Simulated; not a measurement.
cis-HfMe2(amdMe)2 (C10H24HfN4), relaxed as a singlet with RKS PBE-D4/def2-SVP, starting from the GFN2-xTB geometry. Force threshold 0.03 eV/Å.

In the def2 sets Hf takes a core potential; there is no spin–orbit coupling. The relaxation made no stability test and no search for a lower SCF solution.

Start:

```
atom    x (Å)    y (Å)    z (Å)
 Hf1  -0.0142  -0.1464   1.1712
  C2   1.5983  -0.9018   2.5498
  H3   2.5870  -0.8189   2.0824
  H4   1.4615  -1.9633   2.7895
  H5   1.6644  -0.3782   3.5108
  C6  -1.6555   0.2418   2.6645
  H7  -1.5336   1.2141   3.1582
  H8  -1.7329  -0.4998   3.4683
  H9  -2.6358   0.2700   2.1725
 N10   0.9727  -1.0960  -0.6573
 C11   2.0165  -1.0176  -1.6556
 C12   0.0094  -1.9935  -0.7778
 C13  -0.0393  -2.9639  -1.9357
 N14  -0.8869  -1.9913   0.2013
 C15  -1.9633  -2.9612   0.2183
 H16   2.5347  -1.9754  -1.7896
 H17   2.7451  -0.2781  -1.3224
 H18   1.6333  -0.6987  -2.6351
 H19   0.6577  -3.7822  -1.7539
 H20   0.2535  -2.4669  -2.8581
 H21  -1.0342  -3.3786  -2.0649
 H22  -2.5186  -2.8242   1.1463
 H23  -1.5915  -3.9928   0.1914
 H24  -2.6626  -2.8247  -0.6177
 N25   0.8656   1.8831   0.7142
 C26   1.9599   2.8025   0.9478
 C27  -0.0307   2.1445  -0.2302
 C28   0.0420   3.4020  -1.0659
 N29  -0.9704   1.2277  -0.3798
 C30  -1.9714   1.3610  -1.4165
 H31   2.5417   2.9960   0.0377
 H32   2.6206   2.3546   1.6900
 H33   1.6139   3.7674   1.3422
 H34   0.7794   3.2732  -1.8581
 H35   0.3471   4.2457  -0.4511
 H36  -0.9177   3.6310  -1.5187
 H37  -2.5717   0.4505  -1.4182
 H38  -1.5269   1.4796  -2.4131
 H39  -2.6467   2.2089  -1.2366
```

```csv
step,energy (eV),largest force component (eV/Å),SCF passes
1,-17998.0530,1.061,26
2,-17998.3840,0.468,28
3,-17998.4649,0.274,29
4,-17998.5000,0.321,24
5,-17998.5301,0.363,29
6,-17998.5411,0.116,22
7,-17998.5430,0.093,22
8,-17998.5454,0.045,22
9,-17998.5471,0.076,21
10,-17998.5488,0.116,22
11,-17998.5512,0.095,21
13,-17998.5577,0.138,21
15,-17998.5616,0.113,21
17,-17998.5688,0.085,22
19,-17998.5756,0.158,22
21,-17998.5782,0.060,23
23,-17998.5867,0.106,25
25,-17998.5971,0.120,23
27,-17998.6142,0.184,27
29,-17998.6243,0.110,22
31,-17998.6274,0.045,23
33,-17998.6312,0.096,21
35,-17998.6334,0.034,22
37 (rejected),-17998.6338,0.066,21
39,-17998.6351,0.039,21
41,-17998.6355,0.018,23
```

Force components are those of the run's own axes.

End:

Cartesian coordinates in Å:
```
Hf 0.2284 -0.0411 0.6867
C 2.3478 -0.3213 1.4463
H 3.1279 0.0756 0.7559
H 2.6120 -1.3861 1.6441
H 2.4820 0.2215 2.4120
C -0.8364 -0.5741 2.5904
H -0.3909 -0.0281 3.4537
H -0.7830 -1.6609 2.8296
H -1.9180 -0.3068 2.5552
N 0.8910 -1.4905 -0.9095
C 2.1181 -2.0335 -1.4348
C -0.2551 -2.1968 -0.8899
C -0.3585 -3.5901 -1.4612
N -1.2400 -1.5451 -0.2695
C -2.5334 -2.1189 -0.0005
H 2.4544 -2.9620 -0.9131
H 2.9290 -1.2892 -1.3194
H 2.0454 -2.2774 -2.5207
H 0.2657 -4.2899 -0.8671
H 0.0342 -3.6144 -2.4975
H -1.3966 -3.9672 -1.4631
H -3.1995 -1.3394 0.4200
H -2.5051 -2.9517 0.7431
H -3.0320 -2.5104 -0.9177
N 0.5329 2.1731 0.9186
C 1.2783 3.1324 1.6934
C -0.1981 2.5109 -0.1587
C -0.3544 3.9352 -0.6263
N -0.7354 1.4412 -0.7497
C -1.5618 1.4763 -1.9273
H 2.0286 3.6951 1.0881
H 1.8358 2.6055 2.4917
H 0.6254 3.8888 2.1910
H 0.6277 4.3358 -0.9544
H -0.6987 4.5804 0.2074
H -1.0668 4.0230 -1.4659
H -1.9192 0.4488 -2.1359
H -1.0175 1.8297 -2.8352
H -2.4642 2.1216 -1.8099
```

By distances, no bond broke or formed. The bond that changes most is Hf1–N14, from 2.26 to 2.31 Å (atoms count from 1).

The force fell under the threshold at step 38, but the optimiser went on. No frequencies were taken in this run, so the end may be a saddle point.

It took 2.8 min on 2 threads of AMD EPYC 7R13 on a shared host and a share (18 GiB) of an NVIDIA H100 80GB HBM3.
